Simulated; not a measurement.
Polarisability of neutral plutonium, [Rn] 5f6 7s2, at imaginary frequency. All-electron calculation, scalar-relativistic Kohn-Sham, LDA (Slater exchange, VWN5 correlation), spin-polarised, spherical densities, finite nucleus; open shells are filled with parallel spins first (spin-orbit coupling, left out, can overturn this in heavy ions); Fermi nuclear charge, rms radius 5.8948 fm. Program: a radial shooting solver on a logarithmic mesh with Libxc functionals. Response by self-consistent Sternheimer equations with the Hartree and adiabatic LDA kernel, the relativistic mass of each level held fixed and spin-orbit coupling left out.

w (hartree)  alpha1(iw) (bohr^3)
0.00266                    142.1
0.0143                     140.5
0.0360                     132.3
0.0697                     111.7
0.118                      81.49
0.186                      53.00
0.280                      32.96
0.413                      20.74
0.605                      13.40
0.892                      8.689
1.35                       5.383
2.12                       3.025
3.59                       1.455
6.94                      0.5340
17.5                      0.1178

Static values: alpha1 = 142.2 bohr^3 (21.07 angstrom^3; uncoupled 302.4). Recommended static value: 132 bohr^3 (Schwerdtfeger and Nagle, 2023 table).

The run behind this took 2.6 s (wall time) on one thread (processor not recorded).
